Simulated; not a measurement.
Input (PBE/def2-TZVP):

Input:
```yaml
crystal:
  periodic: [false, false, false]
  atoms:
    - {symbol: Be, position_ang: [-0.00000000, -0.00000000, -1.33525805]}
    - {symbol: H, position_ang: [-0.00000000, -0.00000000, -2.65794029]}
    - {symbol: Cl, position_ang: [0.00000000, 0.00000000, 0.47052779]}
basis:
  gaussian:
    orbitals: def2-TZVP
hamiltonian:
  xc: {name: PBE}
relax: {f_tol: 0.003, max_steps: 100}
```

Output:

```
Functional definition: PBE
integrals: 0.01 GiB planned
441 factors; their error is unknown
mean field: 0.10 GiB planned
mean field evaluation 1: about -12935.0576 eV, gradient 1.7e1 eV
mean field evaluation 2: about -12935.2526 eV, gradient 1.7e1 eV
mean field evaluation 4: about -12935.9279 eV, gradient 1.1e0 eV
mean field evaluation 8: about -12935.9292 eV, gradient 3.4e-2 eV
mean field -12935.92918447 eV, -475.3866292416 hartree, gradient 7.2e-6 eV, S^2 0.000000; 0 other end points of the search recorded, 0 dependent functions left out
the calculation of the forces begins
reference -12935.92923029 eV, -475.3866309253 hartree; 11, 11 occupied and 51, 51 virtual orbitals, 441 factors
relax step   1: F+E_penalty+E_count = -12935.92918447 eV  Δ(F+E_penalty+E_count) = +0.000e0 eV  max|allowed force component| = 2.183e-1 eV/Å  Δτ_max = 0.0000 Å  (23 SCF iters, accepted)
these checks for a lower state are left out or cut short: starts, cluster_reference, orbital_swaps, neighbouring_geometries, increment
integrals: 0.01 GiB planned
441 factors; their error is unknown
mean field: 0.10 GiB planned
mean field evaluation 16: about -12935.9327 eV, gradient 2.7e-1 eV
mean field -12935.93069711 eV, -475.3866848301 hartree, gradient 1.0e-5 eV, S^2 0.000000; 0 other end points of the search recorded, 0 dependent functions left out
the calculation of the forces begins
reference -12935.93074283 eV, -475.3866865103 hartree; 11, 11 occupied and 51, 51 virtual orbitals, 441 factors
relax step   2: F+E_penalty+E_count = -12935.93069711 eV  Δ(F+E_penalty+E_count) = -1.513e-3 eV  max|allowed force component| = 5.876e-2 eV/Å  Δτ_max = 0.0074 Å  (24 SCF iters, accepted)
these checks for a lower state are left out or cut short: starts, cluster_reference, orbital_swaps, neighbouring_geometries, increment
integrals: 0.01 GiB planned
441 factors; their error is unknown
mean field: 0.10 GiB planned
mean field -12935.93085223 eV, -475.3866905304 hartree, gradient 1.6e-5 eV, S^2 0.000000; 0 other end points of the search recorded, 0 dependent functions left out
the calculation of the forces begins
reference -12935.93089789 eV, -475.3866922086 hartree; 11, 11 occupied and 51, 51 virtual orbitals, 441 factors
relax step   3: F+E_penalty+E_count = -12935.93085223 eV  Δ(F+E_penalty+E_count) = -1.551e-4 eV  max|allowed force component| = 1.081e-2 eV/Å  Δτ_max = 0.0032 Å  (21 SCF iters, accepted)
these checks for a lower state are left out or cut short: starts, cluster_reference, orbital_swaps, neighbouring_geometries, increment
integrals: 0.01 GiB planned
441 factors; their error is unknown
mean field: 0.10 GiB planned
mean field evaluation 32: about -12935.9309 eV, gradient 1.2e-5 eV
mean field -12935.93085482 eV, -475.3866906257 hartree, gradient 1.2e-5 eV, S^2 0.000000; 0 other end points of the search recorded, 0 dependent functions left out
the calculation of the forces begins
reference -12935.93090047 eV, -475.3866923035 hartree; 11, 11 occupied and 51, 51 virtual orbitals, 441 factors
relax step   4: F+E_penalty+E_count = -12935.93085482 eV  Δ(F+E_penalty+E_count) = -2.592e-6 eV  max|allowed force component| = 1.395e-3 eV/Å  Δτ_max = 0.0003 Å  (17 SCF iters, accepted)
integrals: 0.01 GiB planned
441 factors; their error is unknown
mean field: 0.10 GiB planned
mean field -12935.93085482 eV, -475.3866906257 hartree, gradient 1.2e-5 eV, S^2 0.000000; 1 other end points of the search recorded, 0 dependent functions left out
the calculation of the forces begins
reference -12935.93090047 eV, -475.3866923035 hartree; 11, 11 occupied and 51, 51 virtual orbitals, 441 factors
Total energy: -12935.93090047 eV, -475.3866923035 hartree
Atom 0 at    -0.000000     0.000000    -1.331783 Å, force    -0.000000     0.000000    -0.001395 eV/Å
Atom 1 at     0.000000    -0.000000    -2.668673 Å, force     0.000000    -0.000000     0.000404 eV/Å
Atom 2 at     0.000000    -0.000000     0.477786 Å, force     0.000000    -0.000000     0.000991 eV/Å
Dipole moment:     0.000000    -0.000000    -0.050110 e Å
```
